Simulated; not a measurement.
Values are calculated unless marked as measured or tabulated.
Initial-state core-level shifts of the nobelium ion No2+ when its valence configuration changes from [Rn] 5f14. Code: a radial shooting solver on a logarithmic mesh with Libxc functionals. Model: scalar-relativistic Kohn-Sham, PBE, spin-unpolarised, spherical densities, point nucleus. Shifts are changes of the shell-averaged eigenvalues in eV (positive: less bound).

5f13 7p1: 1s -9.165; 4p -9.695; 4f -9.727; 5s -9.639
5f13.5 6d0.5: 1s -2.892; 4p -3.140; 4f -3.157; 5s -3.115
5f13 7s1: 1s -7.336; 4p -7.889; 4f -7.922; 5s -7.831
5f13 6d1: 1s -5.845; 4p -6.359; 4f -6.393; 5s -6.295
5f12 7p2: 1s -18.882; 4p -20.012; 4f -20.082; 5s -19.826
5f11 7s2 7p1: 1s -25.641; 4p -27.463; 4f -27.583; 5s -27.071
5f12 6d1 7p1: 1s -15.352; 4p -16.464; 4f -16.537; 5s -16.281
5f12 7s2: 1s -15.329; 4p -16.499; 4f -16.572; 5s -16.315
5f11 6d1 7p2: 1s -25.378; 4p -27.144; 4f -27.265; 5s -26.762

Timing: 10 timed runs behind this needed 0.21 to 0.24 s of wall time each (median 0.22 s), on one thread (processor not recorded).
